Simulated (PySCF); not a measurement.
The aim was a calculation of H₂F₄Ga₂, singlet, at the geometry of the source list with B3LYP/3-21G (PySCF).

Here is a job for PySCF.
```python
from pyscf import gto, scf, dft

mol = gto.Mole()
mol.atom = '''
Ga    1.26510000    0.00000000    0.00000000
Ga   -1.26510000    0.00000000   -0.00000000
H    -0.00000000    1.33270000   -0.00000000
F     2.08290000   -0.00000000    1.52740000
F     2,08290000   -0.00000000   -1.52740000
H    -0.00000000   -1.33270000   -0.00000000
F    -2.08290000   -0.00000000    1.52740000
F    -2.08290000   -0.00000000   -1.52740000
'''
mol.basis = '3-21g'
mol.charge = 0
mol.spin = 0
mol.verbose = 4
mol.build()

mf = dft.RKS(mol)
mf.xc = 'b3lyp'
mf.kernel()
mf.analyze()
```

Output, abridged:

```
MO #26  energy= -2.57004595015766  occ= 2
MO #27  energy= -0.630005195441073 occ= 2
MO #28  energy= -0.630005195441031 occ= 2
MO #29  energy= -0.63000519543772  occ= 2
MO #30  energy= -0.523625572951708 occ= 2
MO #31  energy= -0.466307893527238 occ= 2
MO #32  energy= -0.322302002299866 occ= 2
MO #33  energy= 0.0545937177879248 occ= 2
MO #34  energy= 0.0611790243974673 occ= 2
MO #35  energy= 0.0782399904137598 occ= 2
MO #36  energy= 0.0806283913219561 occ= 2
MO #37  energy= 0.0810185143321833 occ= 2
MO #38  energy= 0.178110596886845  occ= 2
MO #39  energy= 0.2007659407719    occ= 2
MO #40  energy= 0.219576456057045  occ= 2
MO #41  energy= 0.220413445100476  occ= 2
MO #42  energy= 0.247852293099808  occ= 2
MO #43  energy= 0.279914333583545  occ= 2
MO #44  energy= 0.280657049163618  occ= 2
MO #45  energy= 0.323292862157031  occ= 2
MO #46  energy= 0.368787450486251  occ= 2
MO #47  energy= 0.376987792358146  occ= 2
MO #48  energy= 0.389169127716997  occ= 2
MO #49  energy= 0.398659989368787  occ= 2
MO #50  energy= 0.407259052805957  occ= 2
MO #51  energy= 0.431304728393231  occ= 0
MO #52  energy= 0.432067887806289  occ= 0
MO #53  energy= 0.457566365432769  occ= 0
MO #54  energy= 0.49120691681573   occ= 0
MO #55  energy= 0.538966792303505  occ= 0
MO #56  energy= 0.596563715932691  occ= 0
MO #57  energy= 0.627264128400088  occ= 0
MO #58  energy= 0.641197255366684  occ= 0
 ** Mulliken pop on meta-lowdin orthogonal AOs  **
 ** Mulliken pop  **
 ** Mulliken atomic charges  **
charge of    0Ga =      5.10528
charge of    1Ga =      1.16697
charge of    2H =      0.55550
charge of    3F =      2.36083
charge of    4F =     -9.00000
charge of    5H =      0.55550
charge of    6F =     -0.29507
charge of    7F =     -0.44901
Dipole moment(X, Y, Z, Debye): -29.14843, -358367095.49345, 15.96287
```

**Question.** Why isn't this the intended calculation, and what should change?

**Answer.** A coordinate of atom 5 has a decimal comma. The run doesn't converge: `SCF not converged.`. Mend: use a decimal point.
```diff
 mol.atom = '''
-Ga    1.26510000    0.00000000    0.00000000
-Ga   -1.26510000    0.00000000   -0.00000000
-H    -0.00000000    1.33270000   -0.00000000
-F     2.08290000   -0.00000000    1.52740000
-F     2,08290000   -0.00000000   -1.52740000
-H    -0.00000000   -1.33270000   -0.00000000
-F    -2.08290000   -0.00000000    1.52740000
-F    -2.08290000   -0.00000000   -1.52740000
+    Ga    1.265100    0.000000    0.000000
+    Ga   -1.265100    0.000000   -0.000000
+    H    -0.000000    1.332700   -0.000000
+    F     2.082900   -0.000000    1.527400
+    F     2.082900   -0.000000   -1.527400
+    H    -0.000000   -1.332700   -0.000000
+    F    -2.082900   -0.000000    1.527400
+    F    -2.082900   -0.000000   -1.527400
 '''
```
The mended run converges to -4229.49405 Eh.
